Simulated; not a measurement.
A set of 12 reactions (redistribution), with CCSD(T)/CBS values in kJ/mol:

| reaction | ΔE |
| --- | --- |
| `BNC(C)C` + `F[SiH2][CH2][AlH2]` → `BC[SiH2]F` + `CC(C)[NH][AlH2]` | 54.2 |
| `CN[SiH2]C=O` + `C=NBC` → `C=N[SiH2]NC` + `CBC=O` | 51.0 |
| `N[SiH2]N[SiH](N)F` + `[OH][AlH][SiH2]O` → `N[SiH2]N[SiH](N)O` + `O[SiH2][AlH][F]` | -10.8 |
| `C[O][Al]([NH2])[Cl]` + `C[O][SnH2][Br]` → `C[O][Al]([Cl])[O]C` + `[NH2][SnH2][Br]` | -8.4 |
| `[CH3][GeH2][CH2]Cl` + `N[SiH2][SiH2]Cl` → `[CH3][GeH2][SiH2]Cl` + `N[SiH2]CCl` | -34.0 |
| `COB(C)O[SiH3]` + `BB[SiH2]O` → `BB(C)OC` + `O[SiH2]BO[SiH3]` | 62.1 |
| `C[SiH2]BN` + `CC(C)[SiH](F)F` → `CC(C)BN` + `C[SiH2][SiH](F)F` | 1.4 |
| `BC[SiH](O)F` + `[F][InH][F]` → `BC[SiH2]F` + `[OH][In]([F])[F]` | 110.7 |
| `ClB(Cl)B(Cl)Cl` + `[GeH3][I]` → `Cl[B](Cl)[GeH3]` + `ClB(Cl)I` | 23.1 |
| `F[Si](Cl)(Cl)[O][GeH3]` + `O[SiH2]C(O)(F)F` → `O[C](F)(F)[GeH3]` + `O[SiH2]O[Si](F)(Cl)Cl` | -62.3 |
| `CB(O)[SeH]` + `[BH2][GaH2]` → `BB(C)O` + `[GaH2][SeH]` | -36.4 |
| `CO[SiH2][SiH2]O` + `F[SiH2][CH2][GeH3]` → `O[SiH2][SiH2][GeH3]` + `COC[SiH2]F` | 156.4 |

Computed with an electronic-structure code on PBE0-D4/def2-TZVP structures; ΔE is electronic, products minus reactants. CCSD(T)/CBS is the MP2 limit (def2-TZVPP, def2-QZVPP) plus CCSD(T) − MP2 in def2-TZVPP, frozen cores. Functionals use def2-TZVPP. B3LYP here is the variant with VWN-RPA as its local correlation; programs differ in this. Elements past krypton have def2 core potentials. For Br, Ga, Ge, I, In, Se, Sn outer-core shells are correlated without core-valence functions, which leaves a few kJ/mol of doubt a bond. Scalar relativity is left out up to krypton. Each species was taken in one conformer, which may not be the lowest. Close contacts that the SMILES don't draw, and that count in the energies: H···B 1.34 Å in `BB[SiH2]O`.

(1) Give the mean, mean absolute and largest difference (level minus CCSD(T)/CBS, kJ/mol) for: B3LYP-D4, ωB97X-V, ωB97M-V, B2PLYP, PBE, r2SCAN, PBE0, HF/def2-TZVPP, MP2/def2-TZVPP, CCSD(T)/def2-TZVPP, HF/def2-QZVPP, SCS-MP2/def2-QZVPP, HF/CBS(def2), MP2/CBS(def2). (Estimate.)

The largest T1 diagnostic in the set is 0.018, for `[OH][In]([F])[F]` (customary mark 0.02).

CCSD(T)/CBS is a level of theory with its own doubt, and the functionals carry their triple-zeta basis error, so these figures describe this set and don't rank the functionals.

Answers

(1) Computed: 
| level | mean | mean absolute | largest |
| --- | --- | --- | --- |
| B3LYP-D4 | -0.8 | 5.9 | -17.6 |
| ωB97X-V | -0.7 | 4.2 | -14.2 |
| ωB97M-V | 1.4 | 3.6 | 11.1 |
| B2PLYP | -1.0 | 3.8 | -15.0 |
| PBE | 0.4 | 7.2 | -28.3 |
| r2SCAN | 1.8 | 4.8 | 15.4 |
| PBE0 | 0.5 | 5.7 | -19.3 |
| HF/def2-TZVPP | -5.8 | 16.8 | -82.5 |
| MP2/def2-TZVPP | 1.0 | 2.9 | 9.7 |
| CCSD(T)/def2-TZVPP | -0.3 | 1.9 | -6.4 |
| HF/def2-QZVPP | -5.7 | 17.0 | -82.2 |
| SCS-MP2/def2-QZVPP | -0.6 | 3.5 | -11.1 |
| HF/CBS(def2) | -5.7 | 17.1 | -82.2 |
| MP2/CBS(def2) | 1.3 | 3.4 | 14.6 |

Wall times of runs on species here (4 to 15 atoms): PBE0-D4/def2-TZVPP single point (47 runs), 0.85 to 17 s each on 2 to 4 threads, plus one NVIDIA H100 GPU for 8 of the runs; wB97X-V/def2-TZVPP single point (47 runs), 2.2 to 22 s each on 2 to 4 threads, plus one NVIDIA H100 GPU for 8 of the runs; wB97M-V/def2-TZVPP single point (47 runs), 3 to 34 s each on 2 to 4 threads, plus one NVIDIA H100 GPU for 8 of the runs; MP2/def2-QZVPP single point (46 runs), 3.5 to 48 s each on 2 to 4 threads, plus one NVIDIA H100 GPU for 7 of the runs; CCSD(T)/def2-QZVPP single point, 75 s on one NVIDIA H100 GPU, with 3 threads; PBE0-D4/def2-TZVP vibrational analysis (32 runs), 13 s to 5.1 min each on 2 to 4 threads, plus one NVIDIA H100 GPU for 2 of the runs. They ran on various AMD EPYC, Arm Neoverse and Intel Xeon processors (where recorded). Some hosts and some GPUs were shared, and the program was a development build.
